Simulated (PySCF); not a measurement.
A series of related molecules.

All values: PBE0/pcSseg-1 (PySCF) at GFN2-xTB geometries, gas phase, one conformer each.

**Question.** Rank by HOMO energy, highest first.
A. `F[SiH2][Si]([SiH3])([SiH3])Cl`
B. `[SiH3][Si]([SiH3])([SiH2]O[SiH3])Cl`
C. `FC(F)[SiH2][Si]([SiH3])([SiH3])Cl`
D. `CC#C[SiH2][Si]([SiH3])([SiH3])Cl`
E. `CC(=O)[SiH2][Si]([SiH3])([SiH3])Cl`

**Answer.** E (-7.25 eV), D (-7.52 eV), B (-7.76 eV), C (-8.03 eV), A (-8.18 eV).

**Question.** Rank by the lowest Hirshfeld charge on any atom, lowest value first.
A. `[SiH3]O[SiH2][Si]([SiH3])([SiH3])Cl`
B. `F[SiH2][Si]([SiH3])([SiH3])Cl`
C. `COC[SiH2][Si]([SiH3])([SiH3])Cl`
D. `[SiH3][Si]([SiH3])(Cl)[SiH2]C#CC`
E. `FC(F)[SiH2][Si]([SiH3])([SiH3])Cl`

**Answer.** A (-0.304 e), B (-0.216 e), D (-0.190 e), C (-0.165 e), E (-0.155 e).

**Question.** Rank by LUMO energy, lowest first.
A. `F[SiH2][Si]([SiH3])([SiH3])Cl`
B. `COC[SiH2][Si]([SiH3])([SiH3])Cl`
C. `[Si]([SiH2]C(F)F)([SiH3])([SiH3])Cl`
D. `[SiH3][Si]([SiH3])([SiH3])Cl`

**Answer.** A (-1.78 eV), C (-1.53 eV), D (-1.32 eV), B (-1.19 eV).

All values together:

```json
{"SMILES": "[SiH3][Si]([SiH3])([SiH3])Cl", "change": "parent", "formula": "ClH9Si4", "μ (D)": "1.57", "HOMO (eV)": "-8.09", "LUMO (eV)": "-1.32", "lowest IAO charge (e)": "-0.331 (Cl)", "highest IAO charge (e)": "+0.309 (Si)", "lowest Hirshfeld charge (e)": "-0.151 (Cl)", "highest Hirshfeld charge (e)": "+0.212 (Si)"}
{"SMILES": "FC(F)[SiH2][Si]([SiH3])([SiH3])Cl", "change": "H on Si replaced by CHF2", "formula": "CH9ClF2Si4", "μ (D)": "1.32", "HOMO (eV)": "-8.03", "LUMO (eV)": "-1.53", "lowest IAO charge (e)": "-0.331 (Cl)", "highest IAO charge (e)": "+0.441 (Si)", "lowest Hirshfeld charge (e)": "-0.155 (Cl)", "highest Hirshfeld charge (e)": "+0.226 (Si)"}
{"SMILES": "F[SiH2][Si]([SiH3])([SiH3])Cl", "change": "H on Si replaced by F", "formula": "ClFH8Si4", "μ (D)": "0.32", "HOMO (eV)": "-8.18", "LUMO (eV)": "-1.78", "lowest IAO charge (e)": "-0.553 (F)", "highest IAO charge (e)": "+0.831 (Si)", "lowest Hirshfeld charge (e)": "-0.216 (F)", "highest Hirshfeld charge (e)": "+0.336 (Si)"}
{"SMILES": "COC[SiH2][Si]([SiH3])([SiH3])Cl", "change": "H on Si replaced by CH2OCH3", "formula": "C2H13ClOSi4", "μ (D)": "2.72", "HOMO (eV)": "-7.29", "LUMO (eV)": "-1.19", "lowest IAO charge (e)": "-0.394 (O)", "highest IAO charge (e)": "+0.449 (Si)", "lowest Hirshfeld charge (e)": "-0.165 (Cl)", "highest Hirshfeld charge (e)": "+0.230 (Si)"}
{"SMILES": "CC(=O)[SiH2][Si]([SiH3])([SiH3])Cl", "change": "H on Si replaced by COCH3", "formula": "C2H11ClOSi4", "μ (D)": "3.39", "HOMO (eV)": "-7.25", "LUMO (eV)": "-1.58", "lowest IAO charge (e)": "-0.471 (C)", "highest IAO charge (e)": "+0.394 (Si)", "lowest Hirshfeld charge (e)": "-0.186 (O)", "highest Hirshfeld charge (e)": "+0.226 (Si)"}
{"SMILES": "[SiH3]O[SiH2][Si]([SiH3])([SiH3])Cl", "change": "H on Si replaced by OSiH3", "formula": "ClH11OSi5", "μ (D)": "1.83", "HOMO (eV)": "-7.76", "LUMO (eV)": "-1.62", "lowest IAO charge (e)": "-0.902 (O)", "highest IAO charge (e)": "+0.893 (Si)", "lowest Hirshfeld charge (e)": "-0.304 (O)", "highest Hirshfeld charge (e)": "+0.394 (Si)"}
{"SMILES": "CC#C[SiH2][Si]([SiH3])([SiH3])Cl", "change": "H on Si replaced by propynyl", "formula": "C3H11ClSi4", "μ (D)": "3.13", "HOMO (eV)": "-7.52", "LUMO (eV)": "-1.23", "lowest IAO charge (e)": "-0.440 (C)", "highest IAO charge (e)": "+0.506 (Si)", "lowest Hirshfeld charge (e)": "-0.190 (C)", "highest Hirshfeld charge (e)": "+0.256 (Si)"}
```

Conformers: `[F:1][CH:2]([F:3])[SiH2:4][Si:5]([SiH3:6])([SiH3:7])[Cl:8]` with F1–C2–Si4–Si5 49°, C2–Si4–Si5–Si6 55°; `[F:1][SiH2:2][Si:3]([SiH3:4])([SiH3:5])[Cl:6]` with F1–Si2–Si3–Si4 -66°; `[CH3:1][O:2][CH2:3][SiH2:4][Si:5]([SiH3:6])([SiH3:7])[Cl:8]` with C1–O2–C3–Si4 -83°, O2–C3–Si4–Si5 -39°, C3–Si4–Si5–Si6 75°; `[CH3:1][C:2](=[O:3])[SiH2:4][Si:5]([SiH3:6])([SiH3:7])[Cl:8]` with C1–C2–Si4–Si5 180°, C2–Si4–Si5–Si6 -68°; `[SiH3:1][O:2][SiH2:3][Si:4]([SiH3:5])([SiH3:6])[Cl:7]` with O2–Si3–Si4–Si5 63°; `[CH3:1][C:2]#[C:3][SiH2:4][Si:5]([SiH3:6])([SiH3:7])[Cl:8]` with C3–Si4–Si5–Si6 65°.

**Question.** Give the shifts from the parent, `[SiH3][Si]([SiH3])([SiH3])Cl`.

**Answer.** 
| SMILES | change in μ (D) | change in HOMO (eV) | change in LUMO (eV) |
| --- | --- | --- | --- |
| FC(F)[SiH2][Si]([SiH3])([SiH3])Cl | -0.25 | +0.06 | -0.21 |
| F[SiH2][Si]([SiH3])([SiH3])Cl | -1.25 | -0.09 | -0.46 |
| COC[SiH2][Si]([SiH3])([SiH3])Cl | +1.15 | +0.80 | +0.13 |
| CC(=O)[SiH2][Si]([SiH3])([SiH3])Cl | +1.82 | +0.84 | -0.26 |
| [SiH3]O[SiH2][Si]([SiH3])([SiH3])Cl | +0.26 | +0.33 | -0.30 |
| CC#C[SiH2][Si]([SiH3])([SiH3])Cl | +1.56 | +0.57 | +0.09 |

Cost: 7 timed runs behind this (PBE0/pcSseg-1 NMR shielding; inputs of 14 to 21 atoms) took 20 to 76 s of wall time each (median 52 s), on one thread of Arm Neoverse V1. The hosts were shared with other jobs, which can slow a run.
